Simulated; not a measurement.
A set of 12 reactions (ligand exchange), with CCSD(T)/CBS values in kJ/mol:

```json
{"reaction": "`C[Se]BCl` + `[AsH3]` → `C[Se][AsH2]` + `BCl`", "ΔE": "51.3"}
{"reaction": "`NC[SiH2]BF` + `[SiH3]S` → `NC[SiH2]S[SiH3]` + `BF`", "ΔE": "-99.4"}
{"reaction": "`B[Si](B)(C)[SiH3]` + `BO` → `BOB` + `B[SiH](C)[SiH3]`", "ΔE": "-88.9"}
{"reaction": "`NB(O)C1C=C1` + `NCF` → `NB(O)NCF` + `C1=CC1`", "ΔE": "-72.5"}
{"reaction": "`[CH3][Ti]([OH])([Cl])[Cl]` + H₂S → `[OH][Ti]([SH])([Cl])[Cl]` + CH₄", "ΔE": "-119.8"}
{"reaction": "`BOB[SiH3]` + `C[SeH]` → `C[Se]B[SiH3]` + `BO`", "ΔE": "-12.1"}
{"reaction": "`FC([SiH3])S` + `C[NH][GeH3]` → `C[N]([SiH3])[GeH3]` + `FCS`", "ΔE": "-71.6"}
{"reaction": "`BN(C)CC` + `N[SiH](F)F` → `BN[SiH](F)F` + `CCNC`", "ΔE": "23.4"}
{"reaction": "`[AlH2][O]CS[SiH3]` + `[OH][Al]([Cl])[Br]` → `[SiH3][O][Al]([Cl])[Br]` + `[AlH2][O]CS`", "ΔE": "-50.1"}
{"reaction": "`C[SiH](S)Cl` + CH₃SH → `CS[SiH](C)S` + HCl", "ΔE": "34.4"}
{"reaction": "`[BH2][AlH2]` + `O[SiH]([SiH3])Cl` → `BO[SiH]([SiH3])Cl` + `[AlH3]`", "ΔE": "-162.1"}
{"reaction": "`FC[SiH2]I` + NH₃ → `N[SiH2]CF` + HI", "ΔE": "40.8"}
```

Isolated molecules relaxed with PBE0-D4/def2-TZVP; ΔE leaves out vibrations. CBS: MP2 limit from def2 TZ/QZ plus the TZ coupled-cluster correction, frozen cores. This one scheme is used for every species. DFT in def2-TZVPP. B3LYP here is the variant with VWN-RPA as its local correlation; programs differ in this. Elements past krypton have def2 core potentials. For As, Br, Ge, I, Se, Ti outer-core shells are correlated without core-valence functions, which leaves a few kJ/mol of doubt a bond. Scalar relativity is left out up to krypton. One conformer a species, not always the lowest. Close contacts that the SMILES don't draw, and that count in the energies: H···B 1.31 Å in `B[Si](B)(C)[SiH3]`; S···Al 2.50 Å in `[AlH2][O]CS[SiH3]`; S···Al 2.54 Å in `[AlH2][O]CS`.

Task: Give the mean, mean absolute and largest difference (level minus CCSD(T)/CBS, kJ/mol) for: PBE-D4, PBE0-D4, ωB97X-V, ωB97M-V, PBE0, B3LYP, HF/def2-TZVPP, MP2/def2-TZVPP, CCSD/def2-TZVPP, CCSD(T)/def2-TZVPP, HF/def2-QZVPP, MP2/def2-QZVPP, HF/CBS(def2), CCSD/CBS(def2). (An estimate is asked.)

Result: The calculation gave: 
```csv
level,mean,mean absolute,largest
PBE-D4,7.3,12.6,64.3
PBE0-D4,4.3,6.8,38.1
ωB97X-V,-0.1,4.5,-10.8
ωB97M-V,0.6,3.6,8.0
PBE0,5.0,6.8,32.7
B3LYP,-1.9,9.1,-23.7
HF/def2-TZVPP,-15.2,29.2,-155.7
MP2/def2-TZVPP,-2.6,5.5,-15.5
CCSD/def2-TZVPP,-2.4,7.4,-27.3
CCSD(T)/def2-TZVPP,-1.6,2.8,-7.9
HF/def2-QZVPP,-15.4,30.0,-156.9
MP2/def2-QZVPP,-1.8,5.7,15.7
HF/CBS(def2),-15.5,30.1,-157.1
CCSD/CBS(def2),-0.9,5.7,-23.9
```

The largest T1 diagnostic in the set is 0.026, for `[OH][Ti]([SH])([Cl])[Cl]` (customary mark 0.02).

CCSD(T)/CBS is a level of theory with its own doubt, and the functionals carry their triple-zeta basis error, so these figures describe this set and don't rank the functionals.

Wall-clock times of runs on species here (2 to 15 atoms): PBE-D4/def2-TZVPP single point (47 runs), 0.2 to 18 s each on 2 to 4 threads, plus one NVIDIA H100 GPU for one of the runs; wB97X-V/def2-TZVPP single point (47 runs), 0.45 to 31 s each on 2 to 4 threads, plus one NVIDIA H100 GPU for one of the runs; CCSD(T)/def2-QZVPP single point (14 runs), 0.95 s to 3.7 min each on 2 to 4 threads, plus one NVIDIA H100 GPU for one of the runs; wB97M-V/def2-TZVPP single point (47 runs), 0.7 to 39 s each on 2 to 4 threads, plus one NVIDIA H100 GPU for one of the runs; PBE0-D4/def2-TZVP relaxation (47 runs), 0.6 s to 3 min each on 2 to 4 threads, plus one NVIDIA H100 GPU for one of the runs; PBE0-D4/def2-TZVP vibrational analysis (42 runs), 1.5 s to 17 min each on 2 to 4 threads. They ran on various AMD EPYC, Arm Neoverse and Intel Xeon processors (where recorded). Some hosts and some GPUs were shared, and the program was a development build.
